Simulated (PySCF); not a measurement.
Cost of one run: geometry optimisation, `C#Cc1ccc[cH+]cc1`.

Method: PBE0-D3(BJ)/def2-SVP geometry optimisation, gas phase (PySCF 2.14.0). Work: geometry optimisation from a GFN2-xTB start, density fitting. The input is one job of a driver script: a line of settings, then coordinates in Å.

Input:
```
{"job": {"xc": "PBE0", "basis": "def2-SVP", "d3": "d3bj", "grid": 2, "kind": "geom"}, "charge": 1, "multiplicity": 1}
C      3.612935     0.120641     0.046464
C      2.409343     0.080957     0.028703
C      1.000035     0.034322     0.010289
C      0.422069    -1.157187    -0.464029
C     -0.914193    -1.481879    -0.588394
C     -2.039197    -0.710847    -0.281586
C     -2.088277     0.575743     0.224950
C     -1.025076     1.418611     0.561672
C      0.332542     1.183413     0.471589
H      4.665085     0.154906     0.062809
H      1.133588    -1.916953    -0.768279
H     -1.120698    -2.471487    -0.978549
H     -2.995318    -1.185637    -0.466836
H     -3.078087     0.986237     0.385259
H     -1.306600     2.391015     0.948173
H      0.984251     1.987089     0.796353
```

Hardware: one thread, Intel Xeon Platinum 8375C at 2.90 GHz (x86_64), no GPU, shared host with 128 logical CPUs at a one-minute load of 42. PySCF's memory limit was set to 1600 MB.

The basis has 161 functions.

Q: How long does the run take?

A: About 42 s. The run took 3 energy-and-gradient evaluations and 27 SCF cycles, 14 s an evaluation on average.

Q: Estimate the peak memory.

A: About 0.76 GiB. Peak memory is the resident size of the whole Python process, interpreter and libraries included.

Q: At this speed, how long would 1000 such jobs take on 96 cores, one job a core?

A: 1000/96 gives 11 rounds of 42 s, about 7.7 min of wall time and 12 core-hours, if the jobs don't slow each other.

Other jobs ran on the host; a repeat could differ by tens of per cent or more.

The run converged: final energy -346.15689 Eh after 2 steps.
